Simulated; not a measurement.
Exchange energies: the exact (Fock) value of the Kohn-Sham orbitals and density-functional approximations, as 100 (|E| - |E exact|)/|E exact|, negative where the magnitude is too small. Species: Rg [Rn] 5f14 6d10 7s1; Cn [Rn] 5f14 6d10 7s2; Li2+ 1s1. Method: non-relativistic Kohn-Sham, r2SCAN, spin-polarised, spherical densities, point nucleus; meta-GGA in the generalised Kohn-Sham scheme; computed with a radial shooting solver on a logarithmic mesh with Libxc functionals. Every spin shell is full or empty, so the densities are truly spherical. Functionals are evaluated on that one density, not self-consistently.

[
 {"functional": "exact (hartree)", "Rg": "-586.990", "Cn": "-595.326", "Li2+": "-0.935491"},
 {"functional": "LDA", "Rg": "-3.31", "Cn": "-3.29", "Li2+": "-14.20"},
 {"functional": "PW91", "Rg": "0.00", "Cn": "0.00", "Li2+": "-1.73"},
 {"functional": "WC", "Rg": "-0.57", "Cn": "-0.57", "Li2+": "-3.98"},
 {"functional": "SOGGA", "Rg": "-1.61", "Cn": "-1.61", "Li2+": "-6.51"},
 {"functional": "B86b", "Rg": "-0.06", "Cn": "-0.06", "Li2+": "-1.08"},
 {"functional": "EV93", "Rg": "-0.62", "Cn": "-0.62", "Li2+": "+3.78"},
 {"functional": "APBE", "Rg": "+0.15", "Cn": "+0.14", "Li2+": "-0.49"},
 {"functional": "MS2", "Rg": "-0.71", "Cn": "-0.71", "Li2+": "+0.05"},
 {"functional": "Tao-Mo", "Rg": "-0.85", "Cn": "-0.85", "Li2+": "+0.05"},
 {"functional": "MVS", "Rg": "+0.01", "Cn": "+0.01", "Li2+": "+0.04"}
]

Run times: 3 timed runs behind this needed 0.06 to 0.35 s of wall time each, on one thread (processor not recorded).
